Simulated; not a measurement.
The numbers below are computed, except where a source is named.
Charge is removed step by step from the 6d5/2 level of Mc, starting from [Rn] 5f14 6d(3/2: 4, 5/2: 6) 7s2 7p3. Level of theory: Dirac Kohn-Sham, LDA (Slater exchange, Perdew-Wang correlation), spin-unpolarised, spherical densities, finite nucleus; open shells fill j = l - 1/2 first; Fermi nuclear charge, rms radius 6.1 fm (estimated from 0.836 A^(1/3) + 0.57 fm) (a radial shooting solver on a logarithmic mesh with Libxc functionals).

removed (e)  E - E(0) (eV)  eigenvalue (eV)  E minus straight line (eV)
0                    0.000          -17.792                       0.000
0.25                 4.770          -20.391                      -1.023
0.5                 10.205          -23.108                      -1.381
0.75                16.332          -25.922                      -1.048
1                   23.173          -28.821                       0.000

Removing the whole electron costs 23.173 eV by Delta-SCF, against 17.792 eV from minus the eigenvalue at the starting occupation. Slater's transition state (half an electron removed) gives 23.108 eV. Integrating minus the eigenvalue over the occupation (Janak's theorem) gives 23.173 eV. The mean slope of the eigenvalue, de/dn, is 11.0 eV per electron.

Time and hardware: 5 timed runs behind this took 0.29 to 0.33 s of wall time each (median 0.3 s), on one thread (processor not recorded).
